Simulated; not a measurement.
`FC[NH][ZnH]` + CH₃OH → `O[CH2][ZnH]` + `NCF`  (formal exchange of groups at a Zn–N bond)

Computed with an electronic-structure code on PBE0-D4/def2-TZVP structures; ΔE is electronic, products minus reactants. CBS: MP2 limit from def2 TZ/QZ plus the TZ coupled-cluster correction, frozen cores. This one scheme is used for every species. Scalar relativity is left out up to krypton. Each species was taken in one conformer, which may not be the lowest.

```tsv
species	CCSD(T)/CBS(def2) energy (Eh)
`FC[NH][ZnH]`	-1973.32146
CH₃OH	-115.61712
`O[CH2][ZnH]`	-1893.96502
`NCF`	-194.94856
```

Problem. Work out ΔE.

Solution. ΔE = (-1893.96502) + (-194.94856) − (-1973.32146) − (-115.61712) = 0.02500 Eh = +15.7 kcal/mol.

Largest T1 diagnostic among the species: 0.015.

In def2-TZVPP, CCSD(T) changes the Hartree–Fock value by −1.4 kcal/mol (the triples alone add −0.2 kcal/mol) and MP2 changes it by −0.8 kcal/mol. From PBE to PBE0 (25 % exact exchange), in def2-TZVPP and without D4, ΔE moves by +1.1 kcal/mol.

Wall-clock times of runs on species here: PBE0-D4/def2-TZVP vibrational analysis (3 runs), 29 to 85 s each. They ran on 2 threads of Arm Neoverse V1 or Arm Neoverse V2 (where recorded). Some shared hosts; development build.
